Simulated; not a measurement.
Values are calculated unless marked as measured or tabulated.
The antimony ion Sb3+, 48 electrons, occupied as [Kr] 4d10 5s2. Level of theory: Dirac Kohn-Sham, PBE, spin-unpolarised, spherical densities, finite nucleus; Fermi nuclear charge, rms radius 4.6802 fm (a radial shooting solver on a logarithmic mesh with Libxc functionals).

Normalised radial functions P(r) = r R(r) (large component), r in bohr:

r,4p1/2,5p3/2
0.001132,0.0032,0.0003
0.00173,0.0055,0.0007
0.002644,0.0099,0.0016
0.004072,0.0185,0.0037
0.006223,0.0349,0.0081
0.009509,0.0663,0.0171
0.01465,0.1247,0.0349
0.02238,0.2196,0.0656
0.0342,0.3484,0.1098
0.05268,0.4568,0.1516
0.0805,0.3911,0.1399
0.123,-0.0068,0.0144
0.1895,-0.5800,-0.1845
0.2895,-0.5784,-0.1975
0.4424,0.3743,0.1266
0.6815,1.2337,0.3667
1.041,0.9419,0.0010
1.591,0.2905,-0.5959
2.451,0.0304,-0.7096
3.745,0.0008,-0.3280
5.723,0.0000,-0.0490

4p1/2: eigenvalue -137.12 eV, 2 radial nodes at r = 0.122, 0.386 bohr, <r> = 0.832 bohr, 90 % of the charge inside 1.22 bohr. 5p3/2 (empty): eigenvalue -28.543 eV, 3 radial nodes at r = 0.127, 0.387, 1.04 bohr, <r> = 2.38 bohr, 90 % of the charge inside 3.45 bohr.

Time and hardware: the run behind this took 0.12 s (wall time) on one thread (processor not recorded).
